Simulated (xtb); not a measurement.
xtb input (GFN2-xTB):

```bash
xtb mol.xyz --gfn 2 --sp --chrg 0 --uhf 1
```
mol.xyz:
```
17

C      2.55448878    -0.01141632    -0.31562623
C      1.23353703    -0.69259462    -0.15054844
C      0.00667760    -0.06280030    -0.00093689
C     -0.08990558     1.44507440     0.00386945
C     -1.15639338    -0.80904162     0.15274863
C     -2.52316765    -0.23014316     0.31236804
H      3.36215627    -0.74058442    -0.37357172
H      2.59820211     0.59530906    -1.22736525
H      2.78143295     0.66296275     0.51705396
H      1.23342194    -1.77710172    -0.14606656
H     -0.83501665     1.79272906    -0.71473982
H      0.85773547     1.91789805    -0.24322096
H     -0.39936125     1.81398704     0.98542911
H     -1.06545235    -1.88933605     0.13807560
H     -2.88960569     0.22265672    -0.61833209
H     -2.55111780     0.56110726     1.06806924
H     -3.24381596    -0.99409801     0.60342097
```

Output:

```
           -------------------------------------------------
          |                Calculation Setup                |
           -------------------------------------------------

           -------------------------------------------------
          |                 G F N 2 - x T B                 |
           -------------------------------------------------

        Reference                      10.1021/acs.jctc.8b01176
      * Hamiltonian:
        H0-scaling (s, p, d)           1.850000    2.230000    2.230000
        zeta-weighting                 0.500000
      * Dispersion:
        s8                             2.700000
        a1                             0.520000
        a2                             5.000000
        s9                             5.000000
      * Repulsion:
        kExp                           1.500000    1.000000
        rExp                           1.000000
      * Coulomb:
        alpha                          2.000000
        third order                    shell-resolved
        anisotropic                    true
        a3                             3.000000
        a5                             4.000000
        cn-shift                       1.200000
        cn-exp                         4.000000
        max-rad                        5.000000

          ...................................................
          :                      SETUP                      :
          :.................................................:
          :  # basis functions                  35          :
          :  # atomic orbitals                  35          :
          :  # shells                           23          :
          :  # electrons                        35          :
          :  max. iterations                   250          :
          :  Hamiltonian                  GFN2-xTB          :
          :  restarted?                      false          :
          :  GBSA solvation                  false          :
          :  PC potential                    false          :
          :  electronic temp.          300.0000000     K    :
          :  accuracy                    1.0000000          :
          :  -> integral cutoff          0.2500000E+02      :
          :  -> integral neglect         0.1000000E-07      :
          :  -> SCF convergence          0.1000000E-05 Eh   :
          :  -> wf. convergence          0.1000000E-03 e    :
          :  Broyden damping             0.4000000          :
          :  net charge                          0          :
          :  unpaired electrons                  1          :
          ...................................................

 iter      E             dE          RMSdq      gap      omega  full diag
   1    -18.6520710 -0.186521E+02  0.323E+00    3.91       0.0  T
   2    -18.6785232 -0.264522E-01  0.180E+00    3.80       1.0  T
   3    -18.6791193 -0.596157E-03  0.656E-01    3.88       1.0  T
   4    -18.6792658 -0.146458E-03  0.179E-01    3.77       1.0  T
   5    -18.6795857 -0.319926E-03  0.557E-02    3.83       1.0  T
   6    -18.6795925 -0.679700E-05  0.283E-02    3.82       1.0  T
   7    -18.6795928 -0.270098E-06  0.796E-03    3.82       3.0  T
   8    -18.6795939 -0.114384E-05  0.133E-03    3.82      18.2  T
   9    -18.6795939 -0.351273E-08  0.350E-04    3.82      69.2  T
  10    -18.6795939 -0.546404E-09  0.736E-05    3.82     329.5  T

   *** convergence criteria satisfied after 10 iterations ***

         #    Occupation            Energy/Eh            Energy/eV
      -------------------------------------------------------------
         1        2.0000           -0.6185175             -16.8307
       ...           ...                  ...                  ...
        12        2.0000           -0.4641252             -12.6295
        13        2.0000           -0.4537840             -12.3481
        14        2.0000           -0.4393671             -11.9558
        15        2.0000           -0.4281622             -11.6509
        16        2.0000           -0.4195709             -11.4171
        17        2.0000           -0.3950942             -10.7511
        18        1.0000           -0.2961222              -8.0579 (HOMO)
        19                         -0.1556629              -4.2358 (LUMO)
        20                          0.0937324               2.5506
        21                          0.0998065               2.7159
        22                          0.1441665               3.9230
        23                          0.1537876               4.1848
       ...                                ...                  ...
        35                          0.5581156              15.1871
      -------------------------------------------------------------
                  HL-Gap            0.1404593 Eh            3.8221 eV
             Fermi-level           -0.2857504 Eh           -7.7757 eV

 SCC (total)                   0 d,  0 h,  0 min,  0.007 sec
 SCC setup                      ...        0 min,  0.000 sec (  1.274%)
 Dispersion                     ...        0 min,  0.000 sec (  1.319%)
 classical contributions        ...        0 min,  0.000 sec (  0.364%)
 integral evaluation            ...        0 min,  0.001 sec ( 13.961%)
 iterations                     ...        0 min,  0.003 sec ( 48.471%)
 molecular gradient             ...        0 min,  0.002 sec ( 32.786%)
 printout                       ...        0 min,  0.000 sec (  1.619%)

         :::::::::::::::::::::::::::::::::::::::::::::::::::::
         ::                     SUMMARY                     ::
         :::::::::::::::::::::::::::::::::::::::::::::::::::::
         :: total energy             -18.378405901907 Eh    ::
         :: gradient norm              0.010908069380 Eh/a0 ::
         :: HOMO-LUMO gap              3.822093404912 eV    ::
         ::.................................................::
         :: SCC energy               -18.679579691124 Eh    ::
         :: -> isotropic ES            0.003972340569 Eh    ::
         :: -> anisotropic ES          0.006177011452 Eh    ::
         :: -> anisotropic XC          0.012871794138 Eh    ::
         :: -> dispersion             -0.009773843206 Eh    ::
         :: repulsion energy           0.301173789217 Eh    ::
         :: add. restraining           0.000000000000 Eh    ::
         :: total charge              -0.000000000000 e     ::
         :::::::::::::::::::::::::::::::::::::::::::::::::::::

           -------------------------------------------------
          |                Property Printout                |
           -------------------------------------------------

    * Orbital Energies and Occupations

         #    Occupation            Energy/Eh            Energy/eV
      -------------------------------------------------------------
         1        2.0000           -0.6185175             -16.8307
       ...           ...                  ...                  ...
         6        2.0000           -0.5225166             -14.2184
         7        2.0000           -0.5043707             -13.7246
         8        2.0000           -0.4886824             -13.2977
         9        2.0000           -0.4851825             -13.2025
        10        2.0000           -0.4751354             -12.9291
        11        2.0000           -0.4696478             -12.7798
        12        2.0000           -0.4641252             -12.6295
        13        2.0000           -0.4537840             -12.3481
        14        2.0000           -0.4393671             -11.9558
        15        2.0000           -0.4281622             -11.6509
        16        2.0000           -0.4195709             -11.4171
        17        2.0000           -0.3950942             -10.7511
        18        1.0000           -0.2961222              -8.0579 (HOMO)
        19                         -0.1556629              -4.2358 (LUMO)
        20                          0.0937324               2.5506
        21                          0.0998065               2.7159
        22                          0.1441665               3.9230
        23                          0.1537876               4.1848
        24                          0.1731649               4.7121
        25                          0.1793619               4.8807
        26                          0.1946335               5.2962
        27                          0.2043715               5.5612
        28                          0.2142774               5.8308
        29                          0.2237506               6.0886
       ...                                ...                  ...
        35                          0.5581156              15.1871
      -------------------------------------------------------------
                  HL-Gap            0.1404593 Eh            3.8221 eV
             Fermi-level           -0.2857504 Eh           -7.7757 eV

     #   Z          covCN         q      C6AA      α(0)
     1   6 C        3.751    -0.094    22.366     6.745
     2   6 C        2.900    -0.057    29.403     8.891
     3   6 C        2.940     0.007    27.865     8.658
     4   6 C        3.756    -0.106    22.584     6.776
     5   6 C        2.901    -0.057    29.414     8.893
     6   6 C        3.751    -0.095    22.373     6.746
     7   1 H        0.925     0.034     2.525     2.485
     8   1 H        0.924     0.042     2.417     2.431
     9   1 H        0.924     0.043     2.409     2.427
    10   1 H        0.925     0.022     2.699     2.569
    11   1 H        0.924     0.039     2.466     2.456
    12   1 H        0.925     0.041     2.441     2.443
    13   1 H        0.924     0.037     2.488     2.467
    14   1 H        0.925     0.022     2.703     2.571
    15   1 H        0.923     0.043     2.405     2.425
    16   1 H        0.924     0.044     2.400     2.423
    17   1 H        0.925     0.034     2.525     2.485

 Mol. C6AA /au·bohr⁶  :       2270.719437
 Mol. C8AA /au·bohr⁸  :      49845.202730
 Mol. α(0) /au        :         73.888127

Wiberg/Mayer (AO) data.
largest (>0.10) Wiberg bond orders for each atom

 ---------------------------------------------------------------------------
     #   Z sym  total        # sym  WBO       # sym  WBO       # sym  WBO
 ---------------------------------------------------------------------------
     1   6 C    3.997 --     2 C    1.056     7 H    0.988     9 H    0.963
                             8 H    0.961
     2   6 C    3.784 --     3 C    1.461     1 C    1.056    10 H    0.971
                             5 C    0.209
     3   6 C    3.989 --     2 C    1.461     5 C    1.449     4 C    1.016
     4   6 C    3.997 --     3 C    1.016    12 H    0.984    11 H    0.977
                            13 H    0.973
     5   6 C    3.777 --     3 C    1.449     6 C    1.061    14 H    0.971
                             2 C    0.209
     6   6 C    3.997 --     5 C    1.061    17 H    0.987    16 H    0.966
                            15 H    0.955
     7   1 H    0.999 --     1 C    0.988
     8   1 H    0.997 --     1 C    0.961
     9   1 H    0.997 --     1 C    0.963
    10   1 H    1.000 --     2 C    0.971
    11   1 H    0.998 --     4 C    0.977
    12   1 H    0.998 --     4 C    0.984
    13   1 H    0.999 --     4 C    0.973
    14   1 H    1.000 --     5 C    0.971
    15   1 H    0.996 --     6 C    0.955
    16   1 H    0.997 --     6 C    0.966
    17   1 H    0.998 --     6 C    0.987
 ---------------------------------------------------------------------------

Topologies differ in total number of bonds
Writing topology from bond orders to xtbtopo.mol

molecular dipole:
                 x           y           z       tot (Debye)
 q only:       -0.014       0.219      -0.007
   full:       -0.026       0.257      -0.010       0.657
molecular quadrupole (traceless):
Note: The following floating-point exceptions are signalling: IEEE_UNDERFLOW_FLAG IEEE_DENORMAL
normal termination of xtb
                xx          xy          yy          xz          yz          zz
 q only:        1.707       0.073      -0.426      -0.327      -0.012      -1.280
  q+dip:        2.548       0.050       0.424      -0.598       0.010      -2.972
   full:        2.092       0.052      -0.127      -0.421       0.010      -1.965

           -------------------------------------------------
          | TOTAL ENERGY              -18.378405901907 Eh   |
          | GRADIENT NORM               0.010908069380 Eh/α |
          | HOMO-LUMO GAP               3.822093404912 eV   |
           -------------------------------------------------

------------------------------------------------------------------------
------------------------------------------------------------------------
 total:
 SCF:
```
